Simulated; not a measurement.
Values are calculated unless marked as measured or tabulated.
Species: the radium ion Ra59+. Configuration: [Ar] 3d10 4s1. Code: a radial shooting solver on a logarithmic mesh with Libxc functionals. Model: scalar-relativistic Kohn-Sham, PBEsol, spin-polarised, spherical densities, finite nucleus; open shells are filled with parallel spins first (spin-orbit coupling, left out, can overturn this in heavy ions); Fermi nuclear charge, rms radius 5.7211 fm.

Unscreened Slater integrals over Kohn-Sham orbitals (eV). They are taken over the spin-up orbitals.

| integral | value |
|---|---|
| F0(4s,4s) | 80.227 |
| F0(4s,3d) | 100.10 |
| G2(4s,3d) | 9.9447 |
| F0(4s,3p) | 98.282 |
| G1(4s,3p) | 10.337 |
| F0(4s,3s) | 98.506 |
| G0(4s,3s) | 7.9153 |
| F0(3d,3d) | 173.86 |
| F2(3d,3d) | 89.306 |
| F4(3d,3d) | 57.632 |
| F0(3d,3p) | 162.45 |
| F2(3d,3p) | 78.105 |
| G1(3d,3p) | 84.612 |
| G3(3d,3p) | 56.234 |
| F0(3d,3s) | 163.68 |
| G2(3d,3s) | 68.133 |
| F0(3p,3p) | 155.91 |
| F2(3p,3p) | 77.829 |
| F0(3p,3s) | 156.67 |
| G1(3p,3s) | 102.39 |
| F0(3s,3s) | 157.76 |

The calculation behind this took 2.8 s (wall time) on one thread (processor not recorded).
